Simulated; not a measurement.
Values are calculated unless marked as measured or tabulated.
All-electron atom: Ts I in [Rn] 5f14 6d9 7s2 7p6 (a chosen configuration; the ground configuration is not known).

Level of theory: scalar-relativistic Kohn-Sham, MS2 meta-GGA, spin-polarised, spherical densities, finite nucleus; open shells are filled with parallel spins first (spin-orbit coupling, left out, can overturn this in heavy ions); meta-GGA in the generalised Kohn-Sham scheme; Fermi nuclear charge, rms radius 6.13 fm (estimated from 0.836 A^(1/3) + 0.57 fm) (a radial shooting solver on a logarithmic mesh with Libxc functionals).

Energy parts (hartree):
total: -52887.4780
kinetic: 73105.8487
electron-nucleus: -143699.0815
Hartree: 18445.1721
exchange-correlation: -739.4173

Orbitals (lengths in bohr, moments of r in powers of bohr; <r^-3> diverges for s and p1/2; r(90%) holds 90 % of the orbital's charge):
| orbital | occ. | eigenvalue (hartree) | <r^-3> | r(90%) | <r^2> |
|---|---|---|---|---|---|
| 1s up | 1 | -7988.828 | - | 0.0173 | 0.0001192 |
| 1s down | 1 | -7988.828 | - | 0.0173 | 0.0001192 |
| 2s up | 1 | -1665.562 | - | 0.0600 | 0.001722 |
| 2s down | 1 | -1665.561 | - | 0.0600 | 0.001722 |
| 2p up | 3 | -1206.989 | 144500 | 0.0647 | 0.001900 |
| 2p down | 3 | -1206.987 | 144500 | 0.0647 | 0.001900 |
| 3s up | 1 | -451.9921 | - | 0.147 | 0.01133 |
| 3s down | 1 | -451.9916 | - | 0.147 | 0.01133 |
| 3p up | 3 | -330.4047 | 38800 | 0.166 | 0.01422 |
| 3p down | 3 | -330.4039 | 38800 | 0.166 | 0.01422 |
| 3d up | 5 | -263.5104 | 3162 | 0.159 | 0.01229 |
| 3d down | 5 | -263.5086 | 3162 | 0.159 | 0.01229 |
| 4s up | 1 | -132.7356 | - | 0.302 | 0.05055 |
| 4s down | 1 | -132.7328 | - | 0.302 | 0.05055 |
| 4p up | 3 | -93.48848 | 11490 | 0.348 | 0.06619 |
| 4p down | 3 | -93.48649 | 11490 | 0.348 | 0.06619 |
| 4d up | 5 | -68.04920 | 888.9 | 0.367 | 0.07168 |
| 4d down | 5 | -68.04683 | 888.9 | 0.367 | 0.07168 |
| 4f up | 7 | -45.38099 | 208.4 | 0.358 | 0.06409 |
| 4f down | 7 | -45.37871 | 208.4 | 0.358 | 0.06409 |
| 5s up | 1 | -36.42984 | - | 0.582 | 0.1921 |
| 5s down | 1 | -36.42382 | - | 0.582 | 0.1921 |
| 5p up | 3 | -23.26848 | 3380 | 0.685 | 0.2639 |
| 5p down | 3 | -23.26329 | 3379 | 0.685 | 0.2639 |
| 5d up | 5 | -13.83438 | 235.7 | 0.780 | 0.3342 |
| 5d down | 5 | -13.82971 | 235.7 | 0.780 | 0.3341 |
| 6s up | 1 | -7.73286 | - | 1.15 | 0.7514 |
| 6s down | 1 | -7.71830 | - | 1.15 | 0.7500 |
| 5f up | 7 | -5.33277 | 43.08 | 0.930 | 0.4502 |
| 5f down | 7 | -5.32643 | 43.12 | 0.929 | 0.4495 |
| 6p up | 3 | -3.95640 | 765.9 | 1.44 | 1.163 |
| 6p down | 3 | -3.93197 | 768.3 | 1.44 | 1.162 |
| 6d up | 5 | -1.28305 | 38.36 | 1.93 | 1.996 |
| 6d down | 4 | -1.25791 | 38.24 | 1.93 | 2.007 |
| 7s up | 1 | -0.98410 | - | 2.63 | 3.781 |
| 7s down | 1 | -0.97133 | - | 2.64 | 3.820 |
| 7p up | 3 | -0.26386 | 88.61 | 4.00 | 8.397 |
| 7p down | 3 | -0.26052 | 87.03 | 4.03 | 8.490 |

The highest occupied level is 7p down at -7.089 eV. The density falls to 0.001 e/bohr^3 at r = 4.80 bohr. The electron density at the nucleus is 6.513e+07 e/bohr^3 (large components only). Summed over all electrons, <r^2> = 98.71 bohr^2, which gives a Langevin (diamagnetic) susceptibility term of -78.2 x 10^-6 cm^3/mol.

The calculation behind this took 0.34 s on one thread (processor not recorded).
